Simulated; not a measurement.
The numbers below are computed, except where a source is named.
All-electron atom: the nickel ion Ni3+ in [Ar] 3d7 (the NIST ground configuration).

Level of theory: scalar-relativistic Kohn-Sham, SCAN, spin-polarised, spherical densities, finite nucleus; open shells are filled with parallel spins first; meta-GGA in the generalised Kohn-Sham scheme; Fermi nuclear charge, rms radius 3.7757 fm (a radial shooting solver on a logarithmic mesh with Libxc functionals).

Energy parts (hartree):
part                       energy
total                 -1518.67783
kinetic                1539.90954
electron-nucleus      -3608.85026
Hartree                 612.95792
exchange-correlation    -62.69504

Orbitals (lengths in bohr, moments of r in powers of bohr; <r^-3> diverges for s and p1/2; r(max) is where P^2 peaks; r(90%) holds 90 % of the orbital's charge):
[
 {"orbital": "1s up", "occ.": "1", "eigenvalue (hartree)": "-304.2472", "r(max)": "0.03541", "<r^-3>": "-", "<1/r>": "28.09", "r(90%)": "0.0966"},
 {"orbital": "1s down", "occ.": "1", "eigenvalue (hartree)": "-304.2471", "r(max)": "0.03541", "<r^-3>": "-", "<1/r>": "28.09", "r(90%)": "0.0966"},
 {"orbital": "2s up", "occ.": "1", "eigenvalue (hartree)": "-37.99123", "r(max)": "0.2043", "<r^-3>": "-", "<1/r>": "6.083", "r(90%)": "0.379"},
 {"orbital": "2s down", "occ.": "1", "eigenvalue (hartree)": "-37.89728", "r(max)": "0.2042", "<r^-3>": "-", "<1/r>": "6.094", "r(90%)": "0.378"},
 {"orbital": "2p up", "occ.": "3", "eigenvalue (hartree)": "-32.81883", "r(max)": "0.1650", "<r^-3>": "623.9", "<1/r>": "5.954", "r(90%)": "0.352"},
 {"orbital": "2p down", "occ.": "3", "eigenvalue (hartree)": "-32.74900", "r(max)": "0.1648", "<r^-3>": "626.0", "<1/r>": "5.964", "r(90%)": "0.351"},
 {"orbital": "3s up", "occ.": "1", "eigenvalue (hartree)": "-5.75531", "r(max)": "0.6380", "<r^-3>": "-", "<1/r>": "1.933", "r(90%)": "1.09"},
 {"orbital": "3s down", "occ.": "1", "eigenvalue (hartree)": "-5.58057", "r(max)": "0.6390", "<r^-3>": "-", "<1/r>": "1.921", "r(90%)": "1.10"},
 {"orbital": "3p up", "occ.": "3", "eigenvalue (hartree)": "-4.22905", "r(max)": "0.6452", "<r^-3>": "81.14", "<1/r>": "1.791", "r(90%)": "1.18"},
 {"orbital": "3p down", "occ.": "3", "eigenvalue (hartree)": "-4.05544", "r(max)": "0.6469", "<r^-3>": "79.55", "<1/r>": "1.777", "r(90%)": "1.19"},
 {"orbital": "3d up", "occ.": "5", "eigenvalue (hartree)": "-1.80288", "r(max)": "0.6195", "<r^-3>": "7.949", "<1/r>": "1.470", "r(90%)": "1.48"},
 {"orbital": "3d down", "occ.": "2", "eigenvalue (hartree)": "-1.63437", "r(max)": "0.6270", "<r^-3>": "7.625", "<1/r>": "1.438", "r(90%)": "1.54"}
]

The highest occupied level is 3d down at -44.473 eV. The electron density at the nucleus is 1.976e+04 e/bohr^3 (large components only). Spin moment in Bohr magnetons: 3.

Empty levels of this run are not shown, since the potential may be unsettled where no density lies.

Run time: the run behind this needed 0.21 s (wall time) on one thread (processor not recorded).
